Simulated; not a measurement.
Reactions of H4NSSb (`[NH2][SbH][SH]`).

Calculated with an electronic-structure code (gas phase, PBE0-D4/def2-TZVP geometries, no zero-point term in ΔE). CCSD(T)/CBS adds triple-zeta CCSD(T) − MP2 to the extrapolated MP2 energy (def2 sets, frozen cores). This one scheme is used for every species. def2 core potentials past Kr. For Ge, Sb outer-core shells are correlated without core-valence functions, which leaves a few kJ/mol of doubt a bond. Scalar relativity is left out up to krypton. Each species was taken in one conformer, which may not be the lowest.

| reaction | CCSD/CBS(def2) (kJ/mol) |
| --- | --- |
| `[NH2][SbH][SH]` + `C[SiH3]` → `C[SiH2][SbH][SH]` + NH₃ | -45 |
| `[NH2][SbH][SH]` + H₂O → `[NH2][SbH][OH]` + H₂S | 39 |
| `[NH2][SbH][SH]` + CH₄ → `[CH3][SbH][SH]` + NH₃ | 13 |
| `[NH2][SbH][SH]` + `FC([SiH3])S` → `[F][SbH][SH]` + `NC([SiH3])S` | -72 |
| `[NH2][SbH][SH]` + `C[O][GeH]([CH3])[SiH3]` → `C[O][SbH][NH2]` + `[CH3][GeH]([SiH3])[SH]` | 8 |

Q: Give the CCSD(T)/CBS values in the same order. (An estimate is asked.)

A: Computed: -46, 39, 13, -72, 7 kJ/mol.

Largest T1 diagnostic: 0.014, for `[NH2][SbH][OH]`.

Wall times of runs on species here: PBE0-D4/def2-TZVP vibrational analysis (12 runs), 0.8 s to 4.6 min each. They ran on 2 to 4 threads of various AMD EPYC, Arm Neoverse and Intel Xeon processors (where recorded), plus one NVIDIA H100 GPU for one of the runs. Some shared hosts and GPUs; development build.
